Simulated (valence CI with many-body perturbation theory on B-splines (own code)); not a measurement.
Md70+: key properties

Computed by configuration interaction combined with many-body perturbation theory (CI+MBPT): three valence electrons over a frozen Dirac-Fock core [Ar] 3d10, radial functions for each j: 11 s, 11 p, 10 d, 8 f, 5 g, 2 h, with the one-electron correlation potential Σ1, the two-electron term Σ2, the three-electron term Σ3, Breit, model QED; selected CI, second order for the rest, scaled by the run's own slope (own B-spline code, finite nucleus).

The last digits are not significant, and no measured levels were compared; by estimate large intervals hold to a few tenths of a per cent, small ones and those within an open d or f shell to about a per cent.

Levels are named by their leading jj configuration (3d3/2^4 stands for four electrons in 3d with j = 3/2), which in mixed levels can hold well under half, so a name can repeat and another be missing.

Rates and lifetimes use the calculated energies. Strong lines usually hold to 10 to 20 %, long lifetimes can be off by a factor of two.

Task: What is the ground level?

Result: (4s^2 4p1/2) J=1/2, composition 100 % 4s2 4p 2P°, g = 0.649.

Task: Where does the other parity begin?

Result: At (4s 4p1/2^2) J=1/2, 1422.6 × 10³ cm⁻¹.

Task: What is the ionisation energy?

Result: 5683.8 eV; NIST lists 5680 ± 60 eV (theoretical).

Task: How well does LS coupling describe the low levels?

Result: Among the lowest 20 levels the leading LS term, summed over configurations, holds 64 % on average. For single configurations the figures are 64 % in LS and 98 % in jj coupling. Terms mix most in the J = 3/2 level at 7834.6 × 10³ cm⁻¹, where the leading one holds 32 %.

Task: Name the longest-lived excited levels whose lifetime is computed, and their main decay.

Result: (4s 4p3/2 4d5/2) J=9/2 at 12608 × 10³ cm⁻¹ lives 1.05 ns, mostly by M1 to (4s 4p1/2 4d5/2) J=7/2; (4s^2 4p3/2) J=3/2 at 4271.3 × 10³ cm⁻¹ lives 517 ps, mostly by E1 to (4s 4p1/2^2) J=1/2.

Time and hardware: the calculation behind this took 3 min (wall time) on one thread of Arm Neoverse N1. The host was shared with other jobs, which can slow a run.
